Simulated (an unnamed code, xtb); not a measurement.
PBE against CCSD(T) for [PH4]+, multiplicity 1. Each level is taken at its own relaxed geometries (xtb for GFN1-xTB, GFN2-xTB; the unnamed code for the rest; where no basis is named, def2-TZVP; correlated levels with the program's default frozen cores; DFT functionals carry a dispersion term only where D3 is named; B3LYP without a tag has the VWN-RPA local term).

The structure compared is the lowest at CCSD(T) among those that both levels reach and that pass the checks made (modes over 15 cm⁻¹, clear bonding, no singlet with degenerate open orbitals and, where defined, T1 under 0.022 for singlets or 0.03 for open shells and <S²> within 0.1 of the pure value). Its geometry at CCSD(T):

```xyz
5

P      0.0000     0.0000     0.0000
H      1.1404     0.0000     0.8064
H      0.0000     1.1404    -0.8064
H     -1.1404     0.0000     0.8064
H      0.0000    -1.1404    -0.8064
```
Charge +1, spin multiplicity 1.

| quantity | GFN1-xTB | GFN2-xTB | BLYP/6-31G* | B3LYP/6-31G* | HF | PBE | MP2 | CCSD(T) | PBE − CCSD(T) |
|---|---|---|---|---|---|---|---|---|---|
| mean P–H bond (Å) | 1.358 | 1.375 | 1.410 | 1.400 | 1.385 | 1.411 | 1.393 | 1.397 | +0.014 |
| highest mode (cm⁻¹) | 2575 | 2466 | 2532 | 2613 | 2693 | 2484 | 2631 | 2586 | -103 |
| harmonic zero-point energy (kcal/mol) | 21.46 | 20.56 | 21.70 | 22.40 | 23.59 | 21.27 | 22.66 | 22.25 | -0.98 |

The ab initio and DFT runs are restricted. Only some starts were tried; other isomers or loose complexes may lie lower. Modes are matched by rank, not by symmetry. 

CCSD(T) is a level with limits of its own, so these are differences from it and not errors. Differences are taken before rounding.
Bonds are judged by distance (1.2 times the sum of covalent radii, 1.32 for bridging hydrogen, 1.5 where pieces are held stiffly; atoms across a flat four-ring of two O, N, S or halogen bridges, and doubly bridged s-block atoms, are not joined).
